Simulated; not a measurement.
C6H19N3OTi (`C[N](C)[Ti]([OH])([N](C)C)[N](C)C`). Total charge 0; spin multiplicity 1. Correlated methods include outer-core shells of Ti, which these sets cover unevenly. Scalar relativity is left out up to krypton.

```xyz
30

C    -1.774   -1.651    1.694
N    -1.373   -0.453    0.996
C    -2.458    0.468    0.797
Ti    0.444   -0.274    0.490
O     1.569   -0.968    1.756
N     0.661   -1.155   -1.169
C     1.996   -1.502   -1.588
C    -0.348   -1.617   -2.082
N     0.735    1.561    0.141
C     0.667    2.432    1.289
C     1.045    2.258   -1.076
H    -2.534   -2.212    1.129
H    -2.200   -1.422    2.682
H    -0.919   -2.314    1.851
H    -2.109    1.366    0.286
H    -3.260    0.021    0.188
H    -2.914    0.771    1.753
H     2.224   -0.661    2.379
H     2.248   -1.039   -2.554
H     2.117   -2.589   -1.702
H     2.735   -1.164   -0.855
H    -1.342   -1.353   -1.718
H    -0.309   -2.709   -2.211
H    -0.221   -1.170   -3.080
H     0.413    1.868    2.193
H    -0.104    3.208    1.164
H     1.623    2.944    1.474
H     1.089    1.558   -1.911
H     2.013    2.779   -1.011
H     0.285    3.019   -1.308
```

(1) Give the diagnostics of a CCSD(T)/def2-TZVPP run (frozen core). (An estimate is asked.)

Answers

(1) The program gave: T1 = 0.0216, largest single amplitude 0.066, largest double 0.019, (T) share of the correlation energy 4.6 %, 14 CCSD cycles. The RHF solution is stable towards an unrestricted one. T1 lies over the customary mark of 0.02 for closed shells; compounds of d metals often pass it without a breakdown.
